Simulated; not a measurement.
Md LXX, 32 electrons, occupied as [Ar] 3d10 4s2 4p2.

Calculated with a radial shooting solver on a logarithmic mesh with Libxc functionals: scalar-relativistic Kohn-Sham, exchange-only LDA, spin-polarised, spherical densities, point nucleus; open shells are filled with parallel spins first (spin-orbit coupling, left out, can overturn this in heavy ions).

Energy parts (eV):
| part | energy |
|---|---|
| total | -850625.45 |
| kinetic | 1077501.24 |
| electron-nucleus | -2044701.66 |
| Hartree | 126243.37 |
| exchange | -9668.41 |

Orbitals (lengths in bohr, moments of r in powers of bohr; r(max) is where P^2 peaks):
| orbital | occ. | eigenvalue (eV) | <r^4> | <r^2> | r(max) |
|---|---|---|---|---|---|
| 1s up | 1 | -151183.1 | 1.160e-07 | 0.0001977 | 0.006747 |
| 1s down | 1 | -151179.3 | 1.160e-07 | 0.0001977 | 0.006747 |
| 2s up | 1 | -32973.54 | 0.00001501 | 0.002909 | 0.04142 |
| 2s down | 1 | -32971.12 | 0.00001501 | 0.002909 | 0.04142 |
| 2p up | 3 | -27225.88 | 0.00001527 | 0.002760 | 0.03655 |
| 2p down | 3 | -27222.73 | 0.00001527 | 0.002760 | 0.03656 |
| 3s up | 1 | -11698.98 | 0.0004948 | 0.01817 | 0.1173 |
| 3s down | 1 | -11695.46 | 0.0004941 | 0.01816 | 0.1173 |
| 3p up | 3 | -10115.81 | 0.0006227 | 0.02009 | 0.1222 |
| 3p down | 3 | -10111.82 | 0.0006214 | 0.02007 | 0.1222 |
| 3d up | 5 | -9005.939 | 0.0004677 | 0.01661 | 0.09982 |
| 3d down | 5 | -9002.350 | 0.0004665 | 0.01660 | 0.09982 |
| 4s up | 1 | -5758.752 | 0.006745 | 0.06977 | 0.2469 |
| 4s down | 1 | -5742.642 | 0.006735 | 0.06969 | 0.2467 |
| 4p up | 2 | -5165.916 | 0.008652 | 0.07861 | 0.2628 |
| 4p down | 0 | -5149.265 | 0.008651 | 0.07858 | 0.2626 |

The highest occupied level is 4p up at -5165.9 eV. The density falls to 0.001 e/bohr^3 at r = 0.67 bohr. For comparison, the ionisation energy in NIST's Atomic Spectra Database is 5580 eV (theoretical). In exact Kohn-Sham theory the highest level is minus the ionisation energy, but local and semilocal functionals leave it too shallow, through self-interaction and a potential that decays too fast; potentials with the right tail come closer. Spin moment in Bohr magnetons: 2. Summed over all electrons, <r^2> = 0.6423 bohr^2, which gives a Langevin (diamagnetic) susceptibility term of -0.509 x 10^-6 cm^3/mol.

The run behind this took 0.17 s (wall time) on one thread (processor not recorded).
